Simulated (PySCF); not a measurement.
**Trend along the fourth-period p block: MAt molecules**

HF with double-zeta basis sets in PySCF, for the lowest determinant that a PBE0 search found; no spin–orbit coupling. De refers to high-spin ground-configuration atoms. A positive dipole means M(−)At(+).

```json
{"M": "Ga", "basis": "def2-SVP", "reference": "RHF", "state (unpaired electrons)": "singlet (closed shell)", "Re (Å)": "2.718", "ωe (cm⁻¹)": "187", "De (eV)": "2.43", "μ (D)": "-2.90"}
{"M": "Ge", "basis": "def2-SVP", "reference": "UHF", "state (unpaired electrons)": "doublet (π ↑)", "Re (Å)": "2.666", "ωe (cm⁻¹)": "207", "De (eV)": "1.55", "μ (D)": "-1.88"}
{"M": "As", "basis": "def2-SVP", "reference": "UHF", "state (unpaired electrons)": "triplet (π ↑↑)", "Re (Å)": "2.648", "ωe (cm⁻¹)": "209", "De (eV)": "0.65", "μ (D)": "-1.03"}
{"M": "Se", "basis": "def2-SVP", "reference": "UHF", "state (unpaired electrons)": "doublet (π ↑)", "Re (Å)": "2.609", "ωe (cm⁻¹)": "219", "De (eV)": "0.42", "μ (D)": "0.45"}
{"M": "Br", "basis": "def2-SVP", "reference": "RHF", "state (unpaired electrons)": "singlet (closed shell)", "Re (Å)": "2.597", "ωe (cm⁻¹)": "250", "De (eV)": "0.52", "μ (D)": "1.91"}
```

The shortest bond is that of AtBr (2.597 Å), the longest that of GaAt (2.718 Å).

The state changes along the series, so neighbouring rows are not always alike in their bonding.

Spin–orbit coupling is left out, which matters for elements this heavy, above all for dissociation energies. Where the molecule has an RHF reference, its open-shell atoms are computed with UHF. Hartree–Fock leaves out correlation, which carries a large part of most bond energies and some tenths to 1 eV of ionisation energies. States were picked by a PBE0 search and need not be the measured ground states.
